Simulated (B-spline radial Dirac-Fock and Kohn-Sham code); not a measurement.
## Compton profile of U⁴⁺

System: uranium as U⁴⁺ in the configuration 1s2 2s2 2p6 3s2 3p6 3d10 4s2 4p6 4d10 4f14 5s2 5p6 5d10 5f2 6s2 6p6.

The run's input, task.json:

```json
{"items": [{
  "Z": 92,
  "q": 4,
  "cfg": [[1, 0, 2], [2, 0, 2], [2, 1, 6], [3, 0, 2], [3, 1, 6], [3, 2, 10], [4, 0, 2], [4, 1, 6], [4, 2, 10], [4, 3, 14], [5, 0, 2], [5, 1, 6], [5, 2, 10], [5, 3, 2], [6, 0, 2], [6, 1, 6]],
  "A": 238,
  "rrms": 5.8571,
  "do": ["scatter"],
  "s": [0.0, 0.05, 0.1, 0.15, 0.2, 0.25, 0.3, 0.35, 0.4, 0.45, 0.5, 0.6, 0.7, 0.8, 0.9, 1.0, 1.1, 1.2, 1.4, 1.6, 1.8, 2.0, 2.5, 3.0, 3.5, 4.0, 5.0, 6.0],
  "pz": [0, 0.1, 0.14, 0.2, 0.29, 0.41, 0.59, 0.84, 1.2, 1.7, 2.4, 3.5, 4.9, 7.0, 10.0, 14.0, 20.0, 29.0, 41.0, 59.0, 84.0],
  "hv_scatter": [1000, 2000, 5000, 8047.8, 20000, 50000, 100000, 200000]
}]}
```

Run with: `python xray_run.py task.json out`

Calculated with a B-spline atomic structure program, using the impulse approximation on Dirac-Fock densities. pz is in atomic units of momentum; subshell profiles are per electron, for a selection of subshells; open shells are spread over both j values by their weights.

```csv
pz,J total,J 2p1/2,J 4p3/2,J 6s1/2,J 6p3/2
0,9.434,0.0128,0.0798,0.540,0.408
0.14,9.399,0.0128,0.0798,0.524,0.407
0.2,9.361,0.0128,0.0798,0.509,0.407
0.29,9.275,0.0128,0.0798,0.476,0.404
0.41,9.102,0.0128,0.0798,0.420,0.395
0.59,8.712,0.0128,0.0798,0.322,0.365
0.84,7.964,0.0128,0.0797,0.195,0.286
1.2,6.812,0.0128,0.0795,0.0830,0.150
1.7,5.691,0.0128,0.0786,0.0486,0.0430
2.4,4.715,0.0128,0.0755,0.0421,0.0232
3.5,3.378,0.0128,0.0652,0.0119,0.0136
4.9,2.453,0.0128,0.0450,0.00549,0.00284
7,1.794,0.0128,0.0182,0.00274,0.00202
10,1.088,0.0126,0.00616,0.000651,0.000482
14,0.6084,0.0122,0.00539,0.000435,0.000223
20,0.3078,0.0110,0.00177,7.21e-05,9.32e-05
29,0.1346,0.00820,0.000396,5.08e-05,1.58e-05
41,0.05588,0.00468,0.000324,1.12e-05,1.30e-05
59,0.02056,0.00175,0.000108,1.89e-06,4.42e-06
84,0.007665,0.000473,1.95e-05,1.61e-06,< 1e-6
```

J(0) = 9.434. The 6p3/2 subshell gives the largest part, 17 %.

Mean momentum ⟨p⟩ by subshell (a.u.): 1s1/2 111, 2s1/2 39.6, 2p1/2 51.3, 2p3/2 41.3, 3s1/2 19.6, 3p1/2 23.3, 3p3/2 20.3, 3d3/2 24.4, 3d5/2 23.5, 4s1/2 10.5, 4p1/2 11.8, 4p3/2 10.6, 4d3/2 11.9, 4d5/2 11.5, 4f5/2 12.5, 4f7/2 12.3, 5s1/2 5.20, 5p1/2 5.59, 5p3/2 5.02, 5d3/2 5.08, 5d5/2 4.91, 5f5/2 3.86, 5f7/2 3.78, 6s1/2 2.27, 6p1/2 2.35, 6p3/2 2.07.
